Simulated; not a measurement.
Reactions of `Cl[SiH2][O][SnH3]`.

Calculated with an electronic-structure code (gas phase, PBE0-D4/def2-TZVP geometries, no zero-point term in ΔE). CCSD(T)/CBS is the MP2 limit (def2-TZVPP, def2-QZVPP) plus CCSD(T) − MP2 in def2-TZVPP, frozen cores. This one scheme is used for every species. DFT in def2-TZVPP. def2 core potentials past Kr. For Ge, Sn outer-core shells are correlated without core-valence functions, which leaves a few kJ/mol of doubt a bond. Scalar relativity is left out up to krypton. One conformer a species, not always the lowest.

```tsv
reaction	CCSD(T)/CBS(def2) (kJ/mol)
`Cl[SiH2][O][SnH3]` + `[SiH3]S` → `[SiH3]S[SiH2]Cl` + `[OH][SnH3]`	?
`Cl[SiH2][O][SnH3]` + `CCN` → `CCN[SiH2]Cl` + `[OH][SnH3]`	63
`Cl[SiH2][O][SnH3]` + `[Cl][GeH3]` → `Cl[SiH2][GeH2][Cl]` + `[OH][SnH3]`	121
`Cl[SiH2][O][SnH3]` + `F[SiH](F)S` → `F[SiH](F)S[SiH2]Cl` + `[OH][SnH3]`	68
`Cl[SiH2][O][SnH3]` + `F[Si](S)(Cl)Cl` → `F[Si](Cl)(Cl)S[SiH2]Cl` + `[OH][SnH3]`	67
```

(1) Fill in the missing values. (An estimate is asked.)

Largest T1 diagnostic: 0.014, for `[OH][SnH3]`.

Answers

(1) The calculation gave: `Cl[SiH2][O][SnH3]` + `[SiH3]S` → `[SiH3]S[SiH2]Cl` + `[OH][SnH3]`: +63.2 kJ/mol.

Wall times of runs on species here: CCSD(T)/def2-QZVPP single point (2 runs), 27 s to 1.9 min each. They ran on 2 to 4 threads of Arm Neoverse V1 (where recorded), plus one NVIDIA H100 GPU for one of the runs. Some shared hosts and GPUs; development build.
